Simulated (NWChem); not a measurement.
System: CH3BO; SMILES of its parts B.[C-]#[O+]

NWChem printed, in part:

```
             Northwest Computational Chemistry Package (NWChem) 7.3.0
             --------------------------------------------------------

 C3V symmetry detected

                             Geometry "geometry" -> ""
                             -------------------------

 Output coordinates in angstroms (scale by  1.889725989 to convert to a.u.)

  No.       Tag          Charge          X              Y              Z
 ---- ---------------- ---------- -------------- -------------- --------------
    1 B                    5.0000     0.00000000    -0.00000000    -1.33647986
    2 H                    1.0000     0.83494897     0.83494897    -1.64402486
    3 H                    1.0000     0.30561253    -1.14056151    -1.64402486
    4 H                    1.0000    -1.14056151     0.30561253    -1.64402486
    5 O                    8.0000     0.00000000    -0.00000000     1.31471214
    6 C                    6.0000     0.00000000    -0.00000000     0.18279614

 Effective nuclear repulsion energy (a.u.)      56.5206871589

      Symmetry information
      --------------------

 Group name             C3v
 Group number             17
 Group order               6
 No. of unique centers     4

  xc_inp: hfexch multiplicative factor not found.

                                 NWChem DFT Module
                                 -----------------

 Summary of "ao basis" -> "ao basis" (spherical)
 ------------------------------------------------------------------------------
       Tag                 Description            Shells   Functions and Types
 ---------------- ------------------------------  ------  ---------------------
 B                          pcseg-1                  6       14   3s2p1d
 H                          pcseg-1                  3        5   2s1p
 O                          pcseg-1                  6       14   3s2p1d
 C                          pcseg-1                  6       14   3s2p1d

      Symmetry analysis of basis
      --------------------------

        a1         22
        a2          1
        e          34

  Rotation of axis

            General Information
            -------------------
          SCF calculation type: DFT
          Wavefunction type:  closed shell.
          No. of atoms     :     6
          No. of electrons :    22
           Alpha electrons :    11
            Beta electrons :    11
          Charge           :     0
          Spin multiplicity:     1
          Use of symmetry is: on ; symmetry adaption is: on
          Maximum number of iterations: 150
          AO basis - number of functions:    57
                     number of shells:    27
          Convergence on energy requested:  1.00D-06
          Convergence on density requested:  1.00D-05
          Convergence on gradient requested:  5.00D-04

              XC Information
              --------------
                     Hartree-Fock (Exact) Exchange  1.000

      Superposition of Atomic Density Guess
      -------------------------------------

 Sum of atomic energies:        -138.40426347

      Non-variational initial energy
      ------------------------------

 Total energy =    -139.679673
 1-e energy   =    -298.512192
 2-e energy   =     102.311832
 HOMO         =      -0.423800
 LUMO         =       0.004413

      Symmetry analysis of molecular orbitals - initial
      -------------------------------------------------

  Numbering of irreducible representations:

     1 a1          2 a2          3 e

  Orbital symmetries:

     1 a1          2 a1          3 a1          4 a1          5 a1
     6 a1          7 e           8 e           9 a1         10 e
    11 e          12 e          13 e          14 a1         15 a1
    16 e          17 e          18 a1         19 e          20 e
    21 a1

     ---------------------------------------------
      Total Density - Mulliken Population Analysis
     ---------------------------------------------

    Atom       Charge   Shell Charges
 -----------   ------   -------------------------------------------------------
    1 B    5     5.40   2.00  0.73  0.42  1.75  0.47  0.03
    2 H    1     0.99   0.72  0.26  0.01
    3 H    1     0.99   0.72  0.26  0.01
    4 H    1     0.99   0.72  0.26  0.01
    5 O    8     8.44   2.00  0.95  0.85  3.00  1.63  0.02
    6 C    6     5.19   2.00  0.83  0.55  1.36  0.39  0.07

   convergence    iter        energy       DeltaE   RMS-Dens  Diis-err
 ---------------- ----- ----------------- --------- --------- ---------
 d= 0,ls=0.0,diis     1   -139.0412877402 -1.96D+02  8.69D-03  4.66D-01
 d= 0,ls=0.0,diis     2   -139.0805217840 -3.92D-02  3.67D-03  1.96D-01
 d= 0,ls=0.0,diis     3   -139.0990428009 -1.85D-02  1.01D-03  9.86D-03
 d= 0,ls=0.0,diis     4   -139.1002484543 -1.21D-03  3.85D-04  6.07D-04
 d= 0,ls=0.0,diis     5   -139.1003547963 -1.06D-04  1.09D-04  1.47D-05
  Resetting Diis
 d= 0,ls=0.0,diis     6   -139.1003601542 -5.36D-06  2.19D-05  5.02D-07
 d= 0,ls=0.0,diis     7   -139.1003603299 -1.76D-07  3.94D-06  2.42D-08

         Total DFT energy =     -139.100360329886
      One electron energy =     -299.461850043569
           Coulomb energy =      122.086502832230
    Exchange-Corr. energy =      -18.245700277427
 Nuclear repulsion energy =       56.520687158880

 Numeric. integr. density =        0.000000000000

                  Occupations of the irreducible representations
                  ----------------------------------------------

                     irrep           alpha         beta
                     --------     --------     --------
                     a1                7.0          7.0
                     a2                0.0          0.0
                     e                 4.0          4.0

                       DFT Final Molecular Orbital Analysis
                       ------------------------------------

 Vector    9  Occ=2.000000D+00  E=-5.612641D-01  Symmetry=a1
              MO Center=  1.5D-15,  1.3D-15, -1.4D+00, r^2= 1.8D+00
   Bfn.  Coefficient  Atom+Function         Bfn.  Coefficient  Atom+Function
  ----- ------------  ---------------      ----- ------------  ---------------
    46      0.341090  6 C  s                  6      0.274488  1 B  pz
    49     -0.267840  6 C  pz                 3     -0.241709  1 B  s
    45      0.215075  6 C  s                 15     -0.213986  2 H  s
    20     -0.213986  3 H  s                 25     -0.213986  4 H  s
     2     -0.198331  1 B  s                 35      0.120517  5 O  pz

 Vector   10  Occ=2.000000D+00  E=-4.721519D-01  Symmetry=e
              MO Center= -5.3D-02, -3.2D-01, -1.3D+00, r^2= 2.0D+00
   Bfn.  Coefficient  Atom+Function         Bfn.  Coefficient  Atom+Function
  ----- ------------  ---------------      ----- ------------  ---------------
    20     -0.357786  3 H  s                  5      0.348519  1 B  py
    25      0.245642  4 H  s                 21     -0.210684  3 H  s
     4     -0.178783  1 B  px                26      0.144647  4 H  s
    34     -0.141042  5 O  py                37     -0.126124  5 O  py
    15      0.112144  2 H  s                  8      0.086796  1 B  py

 Vector   11  Occ=2.000000D+00  E=-4.721519D-01  Symmetry=e
              MO Center=  5.3D-02,  3.2D-01, -1.3D+00, r^2= 2.0D+00
   Bfn.  Coefficient  Atom+Function         Bfn.  Coefficient  Atom+Function
  ----- ------------  ---------------      ----- ------------  ---------------
     4      0.348519  1 B  px                15      0.348389  2 H  s
    25     -0.271315  4 H  s                 16      0.205151  2 H  s
     5      0.178783  1 B  py                26     -0.159765  4 H  s
    33     -0.141042  5 O  px                36     -0.126124  5 O  px
     7      0.086796  1 B  px                20     -0.077075  3 H  s

 Vector   12  Occ=0.000000D+00  E= 9.522921D-02  Symmetry=e
              MO Center=  5.6D-02,  3.1D-02,  2.2D-02, r^2= 2.5D+00
   Bfn.  Coefficient  Atom+Function         Bfn.  Coefficient  Atom+Function
  ----- ------------  ---------------      ----- ------------  ---------------
    16      0.639773  2 H  s                 51     -0.549432  6 C  py
    50     -0.415369  6 C  px                21     -0.396875  3 H  s
    48     -0.393027  6 C  py                37      0.380090  5 O  py
    47     -0.297128  6 C  px                36      0.287347  5 O  px
    34      0.275755  5 O  py                 8     -0.245658  1 B  py

 Vector   13  Occ=0.000000D+00  E= 9.522921D-02  Symmetry=e
              MO Center= -5.6D-02, -3.1D-02,  2.2D-02, r^2= 2.5D+00
   Bfn.  Coefficient  Atom+Function         Bfn.  Coefficient  Atom+Function
  ----- ------------  ---------------      ----- ------------  ---------------
    26      0.598509  4 H  s                 50      0.549432  6 C  px
    21     -0.509610  3 H  s                 51     -0.415369  6 C  py
    47      0.393027  6 C  px                36     -0.380090  5 O  px
    48     -0.297128  6 C  py                37      0.287347  5 O  py
    33     -0.275755  5 O  px                 7      0.245658  1 B  px

 Vector   14  Occ=0.000000D+00  E= 1.807338D-01  Symmetry=a1
              MO Center= -4.7D-16, -7.3D-17, -8.1D-01, r^2= 5.5D+00
   Bfn.  Coefficient  Atom+Function         Bfn.  Coefficient  Atom+Function
  ----- ------------  ---------------      ----- ------------  ---------------
     9      1.384741  1 B  pz                 3     -1.057653  1 B  s
    16      0.975130  2 H  s                 21      0.975130  3 H  s
    26      0.975130  4 H  s                 52      0.861695  6 C  pz
    32     -0.634599  5 O  s                 46     -0.476038  6 C  s
     2     -0.159503  1 B  s                 38      0.096781  5 O  pz

     ---------------------------------------------
      Total Density - Mulliken Population Analysis
     ---------------------------------------------

[...]
```

Level: Hartree-Fock/pcseg-1. Coordinates come from a PBE0/def2-SVP optimisation.

Write an input that gives this output.

This is not unique; one that fits is the input that was run:
```
start job
memory heap 200 mb stack 900 mb global 1100 mb
geometry units angstroms noautoz
  B      0.000000     0.000000    -1.333646
  H     -0.258965    -1.152049    -1.641191
  H     -0.868221     0.800295    -1.641191
  H      1.127186     0.351754    -1.641191
  O      0.000000     0.000000     1.317546
  C      0.000000     0.000000     0.185630
end
basis spherical
  * library pcseg-1
end
dft
  xc hfexch
  iterations 150
  mulliken
end
task dft energy
```
